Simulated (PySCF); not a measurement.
# Dipole moment and polarisability of 2H-pyran-2-one

Compound: 2H-pyran-2-one, C₅H₄O₂.
Structure used (PBE0-D3(BJ)/def2-SVP), in Å, numbered top down from 1:
```
atom  x, y, z in Å
O1    -1.7973   -1.8700   -0.0512
C2    -0.9546   -1.0206   -0.0476
C3    -1.1456    0.4179   -0.0338
C4    -0.0906    1.2732   -0.0250
C5     1.2471    0.7678   -0.0319
C6     1.4073   -0.5756   -0.0494
O7     0.3856   -1.4277   -0.0579
H8    -2.1811    0.7599   -0.0292
H9    -0.2622    2.3529   -0.0127
H10    2.1159    1.4249   -0.0241
H11    2.3736   -1.0856   -0.0576
```

Level: CAM-B3LYP/def2-SVPD (PySCF), static field, nuclei fixed, core orbitals frozen in the response. The polarisability tensor in these axes (au):

```
x   80.62  8.29 -0.01
y    8.29 73.58  0.36
z   -0.01  0.36 38.51
```

**Question.** What are the eigenvalues, a third of the trace, and Δα (Δα² = ½Σ(αi − αj)² over the three pairs)?

**Answer.** Principal values 38.51, 68.10 and 86.10 au; mean 64.24 au = 9.52 Å³ = 10.59 × 10⁻⁴⁰ C²·m²/J; Δα = 41.63 au (65 % of the mean).

**Question.** What is the dipole moment, and where does it point?

**Answer.** (3.01, 3.84, 0.03) D, 4.88 D in size, pointing from the negative to the positive side. Measured along this direction, the outermost atoms are O1 at the negative end and H10 at the positive end.

**Question.** Find the Langevin capture rate constant for H3O+ (19.018 u) meeting this molecule (96.021 u), k = 2.342 × 10⁻⁹ cm³/s × √(α in Å³ / reduced mass in u).

**Answer.** The reduced mass is 15.87 u, so k = 1.81 × 10⁻⁹ cm³/s. The formula leaves out the permanent dipole, which adds to the capture rate.

**Question.** Orientational against electronic polarisability at 500 K (dilute gas, rigid molecules)?

**Answer.** In Gaussian units μ²/3kT = 114.92 Å³ against 9.52 Å³, a ratio of 12.07; the Debye molar polarisation (4π/3)N_A(α + μ²/3kT) is 313.9 cm³/mol, leaving out the vibrational part.

**Question.** Give the principal axes and the span of the nuclei along them.

**Answer.** Largest value along (0.83, 0.55, 0.00), where the nuclei span 5.08 Å; middle along (-0.55, 0.83, 0.01), 4.32 Å; least along (0.00, -0.01, 1.00), 0.01 Å. The response follows the extents in order.

**Question.** What are the principal values of the traceless quadrupole moment, Θ = ½Σq(3rr − r²1), about the centre of nuclear charge?

**Answer.** -7.27, -1.40, 8.66 D·Å. The values depend on the origin, since the dipole doesn't vanish. The electronic extent ⟨r²⟩ about the same centre is 610 bohr², a root-mean-square distance of 1.85 Å for the 50 electrons.

Isolated species at its PBE0-D3(BJ)/def2-SVP geometry, gas phase.

These values come from a run that also computed excited states and ΔSCF ions. Time: 70 s of wall time. Hardware: one thread, Arm Neoverse V1, no GPU, on a shared host.
